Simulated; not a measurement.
Q: These are the eigenvalues of the occupied orbitals of an atom or ion with whole-number occupations (hartree). Calculated with a radial shooting solver on a logarithmic mesh with Libxc functionals: Dirac Kohn-Sham, exchange-only PBE, spin-unpolarised, spherical densities, finite nucleus; Fermi nuclear charge, rms radius of each element as measured or else 0.836 A^(1/3) + 0.57 fm.

1s1/2: -3614.834
2s1/2: -657.9022
2p1/2: -633.3600
2p3/2: -532.2786
3s1/2: -161.5316
3p1/2: -150.3148
3p3/2: -127.4539
3d3/2: -109.1125
3d5/2: -104.3253
4s1/2: -38.70623
4p1/2: -33.74736
4p3/2: -28.00066
4d3/2: -19.94328
4d5/2: -18.87254
4f5/2: -8.35427
4f7/2: -8.09553
5s1/2: -7.65654
5p1/2: -5.85752
5p3/2: -4.65581
5d3/2: -2.07378
5d5/2: -1.91135
6s1/2: -1.07631
6p1/2: -0.64798
6p3/2: -0.50574

Which element is it, and in what charge state? The configuration may be excited. Open shells, if any, fill j = l - 1/2 first.

A: Z = 86, radon, charge +1: Rn+ in [Hg] 6p5. The list shows which subshells hold electrons but not how many an open one holds; the 1s level, -3614.8 hartree, gives Z - s = 85.0 by -(Z - s)^2/2, which with screening and relativity narrows Z to a few neighbours, and the depths of the outer levels then fix element, charge and occupations together.

Run time: the run behind this took 0.13 s on one thread (processor not recorded).
